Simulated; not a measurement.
`C=[CH][In]([F])[F]` + `CCCF` → `[CH3][In]([F])[F]` + `C=CCCF`  (formal exchange of groups at the In–C bond)

Calculated with an electronic-structure code (gas phase, PBE0-D4/def2-TZVP geometries, no zero-point term in ΔE). CBS: MP2 limit from def2 TZ/QZ plus the TZ coupled-cluster correction, frozen cores. DFT in def2-TZVPP. B3LYP here is the variant with VWN-RPA as its local correlation; programs differ in this. HSE06 is defined as in plane-wave codes. Elements past krypton have def2 core potentials. For In outer-core shells are correlated without core-valence functions, which leaves a few kJ/mol of doubt a bond. One conformer a species, not always the lowest.

```tsv
level	ΔE (kcal/mol)	difference from CCSD(T)/CBS
LDA (SPW92)	-5.1	-1.5
PBE-D4	-4.3	-0.7
revPBE-D4	-4.2	-0.6
BLYP-D4	-4.1	-0.5
B97M-V	-4.0	-0.4
PBE0-D4	-4.2	-0.6
B3LYP-D4	-4.0	-0.4
r2SCANh-D4	-4.1	-0.5
r2SCAN0-D4	-4.1	-0.5
HSE06-D4	-4.2	-0.6
BHLYP-D4	-3.7	-0.1
CAM-B3LYP-D4	-4.0	-0.4
ωB97X-V	-3.6	0.0
ωB97M-V	-3.8	-0.2
B2PLYP	-3.8	-0.2
PBE-QIDH	-3.9	-0.3
PBE	-4.3	-0.7
revPBE	-4.0	-0.4
r2SCAN	-4.1	-0.5
PBE0	-4.2	-0.6
B3LYP	-4.0	-0.4
r2SCANh	-4.1	-0.5
r2SCAN0	-4.1	-0.5
HSE06	-4.2	-0.6
BHLYP	-3.8	-0.2
CAM-B3LYP	-4.0	-0.4
LC-ωPBE	-3.9	-0.3
RPA@PBE/def2-TZVPP	-2.8	0.8
HF/def2-SVP	-2.4	1.2
MP2/def2-SVP	-3.1	0.5
CCSD/def2-SVP	-2.7	0.9
CCSD(T)/def2-SVP	-2.7	0.9
HF/def2-TZVPP	-2.8	0.8
MP2/def2-TZVPP	-3.9	-0.3
SCS-MP2/def2-TZVPP	-3.4	0.2
CCSD(T)/def2-TZVPP	-3.4	0.2
HF/def2-QZVPP	-2.9	0.7
MP2/def2-QZVPP	-4.0	-0.4
SCS-MP2/def2-QZVPP	-3.5	0.1
MP2/CBS(def2)	-4.1	-0.5
CCSD(T)/CBS	-3.6	0
```

Largest T1 diagnostic among the species: 0.016.

Leaving LDA and LC-ωPBE aside and taking each functional with its dispersion term where it has one, the values spread over 0.7 kcal/mol, from PBE-D4 to ωB97X-V. LDA lies −0.8 kcal/mol from PBE without D4. At CCSD(T), def2-SVP lies +0.9 kcal/mol from the extrapolated value and def2-TZVPP +0.2 kcal/mol.

CCSD(T)/CBS has its own doubt, a few kJ/mol and more with outer-core shells, so smaller differences from it don't rank the levels.

Wall times of runs on species here (7 to 12 atoms): revPBE-D4/def2-TZVPP single point (4 runs), 1.1 to 1.4 s each; LC-wPBE/def2-TZVPP single point (4 runs), 1.5 to 1.7 s each; B3LYP-D4/def2-TZVPP single point (4 runs), 2.3 to 2.9 s each; CCSD(T)/def2-SVP single point (4 runs), 1.9 to 4.1 s each; MP2/def2-QZVPP single point (4 runs), 8 to 19 s each; PBE0-D4/def2-TZVP vibrational analysis (4 runs), 59 s to 1.9 min each. They ran on 4 threads of various Arm Neoverse and Intel Xeon processors (where recorded). Some hosts were shared with other jobs. The program was a development build.
